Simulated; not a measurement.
A basis-limit estimate, worked out

An elementary step of C2H11NSi, closed shell (CH₇NSi ([CH3][SiH2][NH2]) + CH₄ → C₂H₈Si (C[SiH2]C) + NH₃; bonds formed: Si1–C7, N2–H6; bonds broken: Si1–N2, H6–C7). “Start” is the structure reached by relaxing down from the saddle towards the reactants; PBE0-D4/def2-TZVP structures. The saddle:

Si1  (-0.228, -0.449, -0.790)
N2  (0.300, -1.535, 0.653)
H3  (0.150, -1.490, -1.834)
H4  (-1.681, -0.340, -1.080)
C5  (0.993, 0.923, -1.152)
H6  (-0.091, -0.593, 1.194)
C7  (-0.902, 0.767, 1.138)
H8  (1.283, -1.785, 0.685)
H9  (-0.268, -2.362, 0.798)
H10  (1.713, 1.008, -0.333)
H11  (0.483, 1.886, -1.220)
H12  (1.539, 0.738, -2.079)
H13  (-1.843, 0.430, 1.592)
H14  (-0.285, 1.198, 1.941)
H15  (-1.163, 1.606, 0.486)
(Å)

Basis: def2-TZVPP and def2-QZVPP; cores frozen in the correlated methods.

Energies in eV:

| quantity | saddle | start |
| --- | --- | --- |
| Hartree–Fock, triple zeta (X = 3) | -11578.25501 | -11581.93113 |
| Hartree–Fock, quadruple zeta (X = 4) | -11578.69150 | -11582.37922 |
| MP2 correlation, X = 3 | -20.68023 | -19.82322 |
| MP2 correlation, X = 4 | -22.01038 | -21.14378 |
| CCSD(T) correlation, X = 3 | -22.98805 | -22.18644 |

**Question.** Work out the barrier at the basis limit: extrapolate Hartree–Fock as E(X) = E∞ + A exp(−7.88 √X) and the MP2 correlation as E(X) = E∞ + B X^−2.97 (the exponents that Neese and Valeev fitted for def2-TZVPP and QZVPP), then add CCSD(T) − MP2 in triple zeta.

**Answer.** Each step is linear, so take the differences first (saddle − start): Hartree–Fock 3.67612 (X = 3) and 3.68772 (X = 4); MP2 correlation -0.85701 and -0.86660; CCSD(T) correlation -0.80161.
Two points give E∞ = E(4) + w [E(4) − E(3)], with w = 1/(exp(7.88 (2 − √3)) − 1) = 0.1377 for Hartree–Fock and w = 1/((4/3)^2.97 − 1) = 0.7407 for the correlation.
Hartree–Fock: 3.68772 + 0.1377 × 0.01160 = 3.6893 eV.
MP2 correlation: -0.86660 + 0.7407 × (-0.00959) = -0.8737 eV.
CCSD(T) − MP2: -0.80161 − (-0.85701) = 0.0554 eV.
Sum: 3.6893 + (-0.8737) + 0.0554 = 2.8710 eV, or 66.21 kcal/mol. Plain CCSD(T) in triple zeta gives 2.8745 eV, so the larger basis shifts the result by -0.0035 eV.

T1 diagnostic: at most 0.010.

Labels in which every atom is bracketed show which atoms are joined, not bond orders.

For scale, one of the runs: CCSD(T)/def2-TZVPP, 289 basis functions, launched by `dft run in.yaml --threads 8 --pin off --events-out ev --progress --plain --max-ram 19148MiB`. Hardware: 8 CPU threads of a Oxide Virtual Turin-like, shared host. Wall time 59 s; peak host memory 9 GiB.
